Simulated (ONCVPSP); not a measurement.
**Plane-wave convergence, ONCV potential for gallium**

```json
{"Element": "gallium", "Generator": "ONCVPSP 4.0.1", "Type": "optimised norm-conserving Vanderbilt (ONCV)", "Functional": "PBE", "Relativity": "scalar-relativistic", "Frozen core": "[Ne]", "Valence charge": "21", "Reference configuration": "3s2 3p6 3d10 4s2 4p1", "Partial waves": "3s+4s: rc 1.20 bohr, ncon 3, nbas 6, qcut 13.2 1/bohr, 2 projectors; 3p+4p: rc 1.15 bohr, ncon 3, nbas 7, qcut 12.6 1/bohr, 3 projectors, debl 2.4 Ha; 3d: rc 1.15 bohr, ncon 5, nbas 10, qcut 12.7 1/bohr, 2 projectors, debl 3.2 Ha", "Local potential": "polynomial inside 1.00 bohr (lpopt 3, dvloc0 0 Ha)", "Core correction": "Teter function, fcfact 3.75, rcfact 1.75"}
```

Q: For each optimised wave give the share of its norm inside rc, the residual kinetic energy above qcut (Ha) and the cutoffs (Ha) for errors of 10, 1, 0.1 and 0.01 mHa per electron.

A:

| wave | norm inside rc | residual KE | 10 mHa | 1 mHa | 0.1 mHa | 0.01 mHa |
| --- | --- | --- | --- | --- | --- | --- |
| 3s | 0.972 | 6.3e-08 | 27.6 | 42.2 | 51.5 | 58.7 |
| 4s | 0.064 | 1.8e-09 | 12.4 | 39.0 | 52.4 | 62.7 |
| 3p | 0.940 | 9.2e-08 | 41.7 | 52.2 | 61.0 | 67.7 |
| 4p | 0.019 | 8.3e-09 | 26.3 | 39.2 | 50.5 | 59.9 |
| p projector 3 | 0.069 | 5.3e-08 | 34.6 | 46.7 | 57.0 | 65.5 |
| 3d | 0.821 | 2.2e-04 | 64.3 | 74.2 | 127.2 | 278.4 |
| d projector 2 | 0.062 | 2.3e-04 | 61.0 | 73.6 | 100.2 | 299.7 |

The occupied waves need 74 Ha and 127 Ha for 1 and 0.1 mHa. 1 of 4 tests not solved or not reliable.

Time and hardware: the ONCVPSP run behind this took 7.2 s of wall time on one thread (processor not recorded).
